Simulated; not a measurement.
All-electron atom: Cf III in [Rn] 5f8.5 6d1 7s0.5 (fractional occupations, a model configuration).

Method: scalar-relativistic Kohn-Sham, PBE, spin-polarised, spherical densities, point nucleus; open shells are filled with parallel spins first (spin-orbit coupling, left out, can overturn this in heavy ions); computed with a radial shooting solver on a logarithmic mesh with Libxc functionals.

Energy parts (eV):
| part | energy |
|---|---|
| total | -896475.74 |
| kinetic | 1088963.67 |
| electron-nucleus | -2299352.66 |
| Hartree | 328325.78 |
| exchange-correlation | -14412.53 |

Orbitals (lengths in bohr, moments of r in powers of bohr; r(max) is where P^2 peaks; r(90%) holds 90 % of the orbital's charge):
1s up: occ. 1; eigenvalue (eV) -135858.8; r(90%) 0.0231; <r^2> 0.0002169; r(max) 0.007183; <1/r> 139.0
1s down: occ. 1; eigenvalue (eV) -135858.8; r(90%) 0.0231; <r^2> 0.0002169; r(max) 0.007183; <1/r> 139.0
2s up: occ. 1; eigenvalue (eV) -26053.99; r(90%) 0.0813; <r^2> 0.003215; r(max) 0.04361; <1/r> 32.76
2s down: occ. 1; eigenvalue (eV) -26053.95; r(90%) 0.0813; <r^2> 0.003215; r(max) 0.04361; <1/r> 32.76
2p up: occ. 3; eigenvalue (eV) -21088.82; r(90%) 0.0809; <r^2> 0.002992; r(max) 0.03807; <1/r> 26.21
2p down: occ. 3; eigenvalue (eV) -21088.78; r(90%) 0.0809; <r^2> 0.002992; r(max) 0.03807; <1/r> 26.21
3s up: occ. 1; eigenvalue (eV) -6725.951; r(90%) 0.197; <r^2> 0.02063; r(max) 0.1240; <1/r> 11.98
3s down: occ. 1; eigenvalue (eV) -6725.195; r(90%) 0.197; <r^2> 0.02063; r(max) 0.1240; <1/r> 11.98
3p up: occ. 3; eigenvalue (eV) -5369.543; r(90%) 0.210; <r^2> 0.02279; r(max) 0.1286; <1/r> 10.16
3p down: occ. 3; eigenvalue (eV) -5368.738; r(90%) 0.210; <r^2> 0.02278; r(max) 0.1286; <1/r> 10.16
3d up: occ. 5; eigenvalue (eV) -4315.570; r(90%) 0.198; <r^2> 0.01909; r(max) 0.1055; <1/r> 9.354
3d down: occ. 5; eigenvalue (eV) -4314.928; r(90%) 0.198; <r^2> 0.01909; r(max) 0.1055; <1/r> 9.355
4s up: occ. 1; eigenvalue (eV) -1792.139; r(90%) 0.412; <r^2> 0.09394; r(max) 0.2754; <1/r> 5.244
4s down: occ. 1; eigenvalue (eV) -1791.645; r(90%) 0.412; <r^2> 0.09395; r(max) 0.2754; <1/r> 5.243
4p up: occ. 3; eigenvalue (eV) -1350.765; r(90%) 0.453; <r^2> 0.1119; r(max) 0.2978; <1/r> 4.521
4p down: occ. 3; eigenvalue (eV) -1350.358; r(90%) 0.453; <r^2> 0.1119; r(max) 0.2978; <1/r> 4.520
4d up: occ. 5; eigenvalue (eV) -949.5242; r(90%) 0.479; <r^2> 0.1212; r(max) 0.3003; <1/r> 4.080
4d down: occ. 5; eigenvalue (eV) -949.0661; r(90%) 0.479; <r^2> 0.1211; r(max) 0.3003; <1/r> 4.080
4f up: occ. 7; eigenvalue (eV) -538.7474; r(90%) 0.485; <r^2> 0.1159; r(max) 0.2576; <1/r> 3.742
4f down: occ. 7; eigenvalue (eV) -538.0162; r(90%) 0.485; <r^2> 0.1158; r(max) 0.2577; <1/r> 3.742
5s up: occ. 1; eigenvalue (eV) -426.7566; r(90%) 0.830; <r^2> 0.3877; r(max) 0.5632; <1/r> 2.410
5s down: occ. 1; eigenvalue (eV) -424.4215; r(90%) 0.828; <r^2> 0.3861; r(max) 0.5625; <1/r> 2.417
5p up: occ. 3; eigenvalue (eV) -286.6257; r(90%) 0.947; <r^2> 0.4991; r(max) 0.6299; <1/r> 2.053
5p down: occ. 3; eigenvalue (eV) -283.6323; r(90%) 0.945; <r^2> 0.4969; r(max) 0.6288; <1/r> 2.060
5d up: occ. 5; eigenvalue (eV) -150.7809; r(90%) 1.12; <r^2> 0.6748; r(max) 0.7038; <1/r> 1.724
5d down: occ. 5; eigenvalue (eV) -147.2769; r(90%) 1.12; <r^2> 0.6723; r(max) 0.7019; <1/r> 1.730
6s up: occ. 1; eigenvalue (eV) -78.3712; r(90%) 1.81; <r^2> 1.826; r(max) 1.176; <1/r> 1.039
6s down: occ. 1; eigenvalue (eV) -75.0770; r(90%) 1.83; <r^2> 1.848; r(max) 1.179; <1/r> 1.031
6p up: occ. 3; eigenvalue (eV) -44.5071; r(90%) 2.29; <r^2> 2.845; r(max) 1.417; <1/r> 0.8130
6p down: occ. 3; eigenvalue (eV) -41.8443; r(90%) 2.32; <r^2> 2.904; r(max) 1.426; <1/r> 0.8031
5f up: occ. 7; eigenvalue (eV) -26.9151; r(90%) 1.75; <r^2> 1.483; r(max) 0.8616; <1/r> 1.193
5f down: occ. 1.5; eigenvalue (eV) -23.3620; r(90%) 1.79; <r^2> 1.539; r(max) 0.8599; <1/r> 1.182
7s up: occ. 0.5; eigenvalue (eV) -17.7232; r(90%) 4.46; <r^2> 10.90; r(max) 2.815; <1/r> 0.4022
6d up: occ. 1; eigenvalue (eV) -16.5145; r(90%) 3.67; <r^2> 6.825; r(max) 2.002; <1/r> 0.5190
7s down: occ. 0; eigenvalue (eV) -16.1587; r(90%) 4.49; <r^2> 11.12; r(max) 2.864; <1/r> 0.3969
6d down: occ. 0; eigenvalue (eV) -14.6672; r(90%) 3.76; <r^2> 7.145; r(max) 2.033; <1/r> 0.5060

The highest occupied level is 6d up at -16.515 eV. Spin moment in Bohr magnetons: 7. The density falls to 0.001 e/bohr^3 at r = 4.07 bohr. Summed over all electrons, <r^2> = 60.47 bohr^2, which gives a Langevin (diamagnetic) susceptibility term of -47.9 x 10^-6 cm^3/mol.

Run time: the run behind this took 0.51 s on one thread (processor not recorded).
